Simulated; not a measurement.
Consider the ligand exchange at a B–O bond: `BO[Si](O)(O)O` + `CC[SeH]` → `B[Se]CC` + orthosilicic acid.

Program: an electronic-structure code. Geometries: PBE0-D4/def2-TZVP. ΔE: electronic, gas phase. CCSD(T)/CBS is the MP2 limit (def2-TZVPP, def2-QZVPP) plus CCSD(T) − MP2 in def2-TZVPP, frozen cores. This one scheme is used for every species. Functionals use def2-TZVPP. B3LYP here is the variant with VWN-RPA as its local correlation; programs differ in this. For Se outer-core shells are correlated without core-valence functions, which leaves a few kJ/mol of doubt a bond. Scalar relativity is left out up to krypton. One conformer a species, not always the lowest.

`BO[Si](O)(O)O`:

Cartesian coordinates in Å:
```
B -0.619 0.636 -1.854
O 0.346 0.466 -0.931
Si 0.341 -0.240 0.553
O -0.652 -1.522 0.653
O 1.811 -0.853 0.858
O -0.093 0.975 1.552
H -0.344 1.223 -2.863
H -1.727 0.204 -1.662
H -1.594 -1.353 0.631
H 2.568 -0.342 0.569
H -0.036 0.808 2.493
```

`CC[SeH]`:

Z-matrix (Å, degrees):
```
C
C 1 1.512
H 1 1.091 2 111.2
H 1 1.095 2 110.4 3 120.3
H 1 1.092 2 111.2 3 -120.1
Se 2 1.958 1 114.0 3 57.4
H 2 1.090 1 112.1 3 -179.9
H 2 1.092 1 111.4 3 -59.4
H 6 1.469 2 95.0 1 63.4
```

`B[Se]CC`:

```xyz
11

B     2.143    0.493   -0.243
Se    1.233   -1.073    0.282
C    -0.535   -0.360    0.755
C    -1.423   -0.156   -0.452
H     1.596    1.552   -0.194
H     3.269    0.363   -0.611
H    -0.960   -1.084    1.450
H    -0.360    0.569    1.295
H    -2.407    0.208   -0.142
H    -1.566   -1.088   -1.004
H    -0.991    0.577   -1.136
```

`O[Si](O)(O)O`:

Z-matrix (Å, degrees):
```
Si
O 1 1.631
O 1 1.631 2 106.4
O 1 1.631 2 106.4 3 -124.1
O 1 1.631 2 115.9 3 118.0
H 2 0.958 1 116.6 3 -36.8
H 3 0.958 1 116.6 2 160.8
H 4 0.958 1 116.6 2 36.8
H 5 0.958 1 116.6 2 81.2
```

| level | ΔE (kJ/mol) |
| --- | --- |
| PBE0-D4 | 24.5 |
| B3LYP-D4 | 36.1 |
| ωB97X-V | 34.3 |
| ωB97M-V | 34.3 |
| r2SCAN | 26.2 |
| PBE0 | 24.7 |
| MP2/def2-TZVPP | 24.5 |
| MP2/def2-QZVPP | 24.1 |

Task: What does CCSD(T)/CBS give? (Best estimate.)

Result: Computed: +26.1 kJ/mol. The listed levels differ from it by -1.6, 10.0, 8.2, 8.2, 0.1, -1.4, -1.6, -2.0 kJ/mol.

Largest T1 diagnostic among the species: 0.012.

In def2-TZVPP, CCSD(T) changes the Hartree–Fock value by −24.7 kJ/mol (the triples alone add −4.0 kJ/mol) and MP2 changes it by −28.4 kJ/mol. From PBE to PBE0 (25 % exact exchange), in def2-TZVPP and without D4, ΔE moves by +3.9 kJ/mol.

CCSD(T)/CBS has its own doubt, a few kJ/mol and more with outer-core shells, so smaller differences from it don't rank the levels.

Wall-clock times of runs on species here (9 to 11 atoms): PBE0-D4/def2-TZVPP single point (4 runs), 2.6 to 5 s each; wB97X-V/def2-TZVPP single point (4 runs), 7 to 13 s each; wB97M-V/def2-TZVPP single point (4 runs), 10 to 16 s each; MP2/def2-QZVPP single point (3 runs), 20 to 30 s each; PBE0-D4/def2-TZVP relaxation (4 runs), 22 s to 1.9 min each; PBE0-D4/def2-TZVP vibrational analysis (3 runs), 2.3 to 4.1 min each. They ran on 2 to 4 threads of Arm Neoverse V1 or Arm Neoverse V2 (where recorded). Some hosts were shared with other jobs. The program was a development build.
